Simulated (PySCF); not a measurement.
C₂H₈B₃N₃.
InChI=1S/C2H8B3N3/c1-2-8-4-6-3-7-5-8/h2-7H,1H2

The closed-shell ground state was solved at several levels (PySCF, density fitting, gas phase, non-relativistic). The structure is a single PBE0-D3(BJ)/def2-SVP conformer in the gas phase; no vibrational or solvent corrections.

```csv
level,basis functions,total energy (Eh),HOMO (eV),LUMO (eV),gap (eV),dipole (D)
PBE0/pcSseg-1,176,-319.6226,-6.63,-0.35,6.28,1.08
B3LYP/pcJ-1,296,-320.0848,-6.38,-0.53,5.85,1.11
```

Question: What might B3LYP/def2-SVPD (224 basis functions) give for the same quantities?

Answer: Total energy -319.8572 Eh, HOMO -6.44 eV, LUMO -0.66 eV, gap 5.78 eV, dipole 1.08 D.

Question: Over all these levels, which gives the widest orbital gap and which the narrowest?

Answer: PBE0/pcSseg-1 (global hybrid, 25 % exact exchange) has the widest, 6.28 eV, and B3LYP/def2-SVPD (global hybrid, 20 % exact exchange) the narrowest, 5.78 eV. Functional and basis both differ between the two, so the spread mixes both effects.

Question: How far do the dipole and the HOMO energy spread over the levels?

Answer: The dipole runs from 1.08 to 1.11 D (mean 1.09 D) and the HOMO from -6.63 to -6.38 eV.

Wall times with 16 atoms in the input: PBE0/pcSseg-1 NMR shielding, 23 s; TDDFT B3LYP/def2-SVPD, 68 s; B3LYP/pcJ-1 indirect spin-spin coupling, 91 s. They ran on one thread of Arm Neoverse V2. This isn't a like-for-like benchmark. The hosts were shared, so the times are rough.
